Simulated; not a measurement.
Reactions of C3H9BS, SMILES `CBCSC`.

Isolated molecules relaxed with PBE0-D4/def2-TZVP; ΔE leaves out vibrations. CBS: MP2 limit from def2 TZ/QZ plus the TZ coupled-cluster correction, frozen cores. Elements past krypton have def2 core potentials. For Cd outer-core shells are correlated without core-valence functions, which leaves a few kJ/mol of doubt a bond. Each species was taken in one conformer, which may not be the lowest. Close contacts that the SMILES don't draw, and that count in the energies: S···B 2.15 Å in `CBCS`.

```tsv
reaction	CCSD/CBS(def2) (kcal/mol)
`CBCSC` → `CC(C)BS`	-22.0
`CBCSC` + `[OH][Cd][Cl]` → `C[O][Cd][Cl]` + `CBCS`	12.8
`CBCSC` + `C=C=C(N)F` → `C=C=C(F)BC` + `CSCN`	-2.6
`CBCSC` → `CBSCC`	-23.4
`CBCSC` + `S=CS` → `CBC=S` + `CSCS`	7.1
```

(1) Give the CCSD(T)/CBS values in the same order. (Estimate.)

Largest T1 diagnostic: 0.019, for `CBC=S`.

Answers

(1) The program gave: -22.4, 11.8, -3.0, -23.9, 6.6 kcal/mol.

Wall times of runs on species here: PBE0-D4/def2-TZVP vibrational analysis (10 runs), 23 s to 3.9 min each. They ran on 2 to 4 threads of Arm Neoverse V1 or Arm Neoverse V2 (where recorded). Some shared hosts; development build.
